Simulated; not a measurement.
Results of a calculation; reference values are marked as such.
All-electron atom: Br4+ in [Ar] 3d10 4s1 4p2 (not the ground configuration). Code: a radial shooting solver on a logarithmic mesh with Libxc functionals. Model: scalar-relativistic Kohn-Sham, LDA (Slater exchange, Perdew-Wang correlation), spin-polarised, spherical densities, finite nucleus; open shells are filled with parallel spins first; Fermi nuclear charge, rms radius 4.1629 fm.

Normalised radial functions P(r) = r R(r), r in bohr:

```
   r/bohr * 3d down, o 4s down (the largest magnitude, 1.26, reaches the edge; | marks zero, & curves that meet)
 0.002131                             *o
 0.003154                             *o
 0.004668                             * o
 0.006908                             * o
  0.01022                             *  o
  0.01525                             *   o
  0.02257                             *   o
   0.0334                             *  o
  0.04943                             |&
  0.07316                          o  |  *
   0.1083                       o     |     *
   0.1602                       o     |           *
   0.2371                             |o                  *
   0.3509                             |         o                *
   0.5194                             |       o                  *
   0.7748                       o     |                  *
    1.147          o                  |        *
    1.697            o                |  *
    2.511                      o      *
    3.717                            o*
    5.501                             &
```

3d down: eigenvalue -121.69 eV, 0 radial nodes, <r> = 0.582 bohr, 90 % of the charge inside 0.955 bohr. 4s down (empty): eigenvalue -65.661 eV, 3 radial nodes at r = 0.0548, 0.224, 0.666 bohr, <r> = 1.50 bohr, 90 % of the charge inside 2.18 bohr.

Time and hardware: the run behind this took 0.25 s (wall time) on one thread (processor not recorded).
